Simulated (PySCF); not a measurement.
Compound: C9H8O2Si.
Atom-mapped SMILES: `[O:1]=[CH:2][O:3][c:4]1[cH:5][cH:6][cH:7][c:8]2[c:9]1[CH:10]=[CH:11][SiH2:12]2` (hydrogens: H13 on C2; H14 on C5; H15 on C6; H16 on C7; H17 on C10; H18 on C11; H19, H20 on Si12)

Method: PBE0-D3(BJ)/def2-SVP geometry optimisation, gas phase (PySCF 2.14.0); density fitting, grid level 1; the optimiser is geomeTRIC in internal coordinates, started from a GFN2-xTB structure with every atom displaced at random (about 0.01 Å).

Step 2: E = -21403.9337 eV
```
atom  x, y, z in Å  |  force x, y, z in eV/Å
O1     -4.1337   -0.5472   -0.2278    0.756   0.530   0.089
C2     -3.4094   -0.8616   -1.1211   -0.398  -0.827  -0.609
O3     -2.1381   -0.5133   -1.4169   -0.281   0.416   0.663
C4     -1.4242    0.3672   -0.6185    0.177   0.012   0.029
C5     -1.9308    1.6083   -0.2335   -0.037  -0.069   0.026
C6     -1.1342    2.4716    0.5141   -0.026   0.023   0.017
C7      0.1681    2.1127    0.8756    0.019   0.006   0.002
C8      0.6790    0.8794    0.4881   -0.072   0.038  -0.039
C9     -0.1244   -0.0079   -0.2655   -0.064  -0.026  -0.042
C10     0.5098   -1.2863   -0.6272    0.047  -0.046   0.013
C11     1.7808   -1.4851   -0.2156   -0.033  -0.035   0.001
Si12    2.3445    0.0325    0.7225    0.034   0.014  -0.019
H13    -3.7030   -1.5858   -1.9067   -0.062  -0.040  -0.118
H14    -2.9462    1.8900   -0.5095   -0.035   0.007  -0.014
H15    -1.5386    3.4403    0.8173    0.005  -0.008  -0.004
H16     0.7768    2.8091    1.4580   -0.006   0.006   0.005
H17    -0.0617   -2.0188   -1.2054    0.003   0.008  -0.005
H18     2.3151   -2.4104   -0.4407    0.012   0.003  -0.006
H19     3.4757    0.7611    0.0685   -0.013   0.002   0.007
H20     2.7174   -0.2038    2.1505   -0.026  -0.017   0.002
```

Step 3: E = -21403.9748 eV
```
atom  x, y, z in Å  |  force x, y, z in eV/Å
O1     -4.0892   -0.4770   -0.2516    0.375   0.130  -0.044
C2     -3.4029   -0.8499   -1.1530   -0.135  -0.159  -0.212
O3     -2.1226   -0.5157   -1.4283   -0.378   0.068   0.415
C4     -1.4297    0.3510   -0.6010    0.351   0.031  -0.111
C5     -1.9391    1.5921   -0.2205   -0.042  -0.077   0.052
C6     -1.1464    2.4575    0.5274   -0.021   0.097   0.008
C7      0.1615    2.1086    0.8777    0.013  -0.015   0.018
C8      0.6741    0.8751    0.4933    0.000  -0.012  -0.017
C9     -0.1280   -0.0232   -0.2482   -0.174   0.052   0.024
C10     0.5065   -1.3034   -0.5998    0.054  -0.064  -0.075
C11     1.7872   -1.4885   -0.2123   -0.044  -0.027   0.056
Si12    2.3486    0.0402    0.7119    0.067   0.039  -0.048
H13    -3.7305   -1.5582   -1.9380   -0.009  -0.069  -0.074
H14    -2.9541    1.8697   -0.5008   -0.029   0.020  -0.007
H15    -1.5549    3.4261    0.8308    0.025  -0.048  -0.019
H16     0.7733    2.8116    1.4488   -0.009   0.004   0.010
H17    -0.0702   -2.0479   -1.1592    0.021   0.043   0.002
H18     2.3256   -2.4111   -0.4416   -0.003   0.018   0.018
H19     3.4660    0.7701    0.0337   -0.026   0.005   0.019
H20     2.7479   -0.1754    2.1369   -0.036  -0.035  -0.014
```

Step 4: E = -21403.9827 eV
```
atom  x, y, z in Å  |  force x, y, z in eV/Å
O1     -4.0695   -0.4477   -0.2334   -0.290   0.064   0.176
C2     -3.4228   -0.8553   -1.1434    0.310   0.009  -0.017
O3     -2.1462   -0.5240   -1.4139    0.284  -0.031  -0.054
C4     -1.4189    0.3519   -0.6155   -0.370   0.004  -0.103
C5     -1.9349    1.5896   -0.2298    0.013   0.078   0.082
C6     -1.1432    2.4599    0.5172   -0.012  -0.145  -0.078
C7      0.1622    2.1067    0.8747    0.031   0.000   0.012
C8      0.6787    0.8754    0.4871   -0.094   0.081  -0.031
C9     -0.1218   -0.0168   -0.2646    0.084  -0.169  -0.056
C10     0.5193   -1.2942   -0.6249    0.057   0.067   0.071
C11     1.7913   -1.4831   -0.2128   -0.028  -0.032  -0.010
Si12    2.3484    0.0386    0.7209    0.001   0.015  -0.012
H13    -3.7605   -1.5867   -1.9092    0.025   0.079   0.030
H14    -2.9540    1.8645   -0.5036    0.034  -0.014   0.004
H15    -1.5516    3.4236    0.8208   -0.032   0.079   0.022
H16     0.7682    2.8067    1.4556    0.002   0.001   0.007
H17    -0.0478   -2.0296   -1.1998   -0.036  -0.040  -0.043
H18     2.3315   -2.4042   -0.4350    0.031  -0.037  -0.017
H19     3.4742    0.7736    0.0675    0.007   0.007  -0.002
H20     2.7205   -0.1971    2.1482   -0.015  -0.015   0.018
```

**Question.** Estimate the geometry and energy of step 5. (The exact step hangs on the optimiser's Hessian estimate; all steps are aligned on step 4, rigid shifts and turns removed.)

**Answer.** E = -21403.9889 eV, largest force 0.144 eV/Å
```
atom  x, y, z in Å  |  force x, y, z in eV/Å
O1     -4.0676   -0.4070   -0.2326   -0.040  -0.027   0.052
C2     -3.4119   -0.8483   -1.1236    0.020   0.074  -0.122
O3     -2.1339   -0.5363   -1.4086   -0.003  -0.032   0.023
C4     -1.4184    0.3497   -0.6224   -0.030  -0.008   0.016
C5     -1.9359    1.5854   -0.2322   -0.043   0.027  -0.006
C6     -1.1476    2.4574    0.5131    0.011  -0.035  -0.006
C7      0.1576    2.1060    0.8722   -0.008  -0.023  -0.013
C8      0.6716    0.8753    0.4807    0.076  -0.012  -0.001
C9     -0.1195   -0.0218   -0.2743    0.013   0.042  -0.004
C10     0.5268   -1.2957   -0.6361   -0.008  -0.001   0.021
C11     1.7967   -1.4865   -0.2186   -0.010   0.014   0.011
Si12    2.3407    0.0372    0.7227    0.021   0.016  -0.001
H13    -3.7575   -1.5834   -1.8796    0.000  -0.020   0.037
H14    -2.9556    1.8569   -0.5042    0.015  -0.001   0.001
H15    -1.5595    3.4218    0.8176   -0.006   0.009   0.000
H16     0.7625    2.8039    1.4571    0.003  -0.008  -0.001
H17    -0.0372   -2.0301   -1.2185   -0.010  -0.003  -0.009
H18     2.3412   -2.4065   -0.4406    0.003   0.002  -0.011
H19     3.4704    0.7776    0.0811    0.007  -0.003   0.003
H20     2.7000   -0.2036    2.1532   -0.011  -0.010   0.008
```

The energy changes by -0.0062 eV. The first-order estimate −F·Δx gives -0.0140 eV and the mean of the old and new forces, exact on a quadratic surface, -0.0060 eV. The step makes an angle of 76° with the force vector and moves no atom by more than 0.041 Å.

The cost below is that of the whole optimisation. The run took 10 min of wall time on an Arm Neoverse V2 with one thread, shared host, and the process peaked at 1.1 GiB of memory.
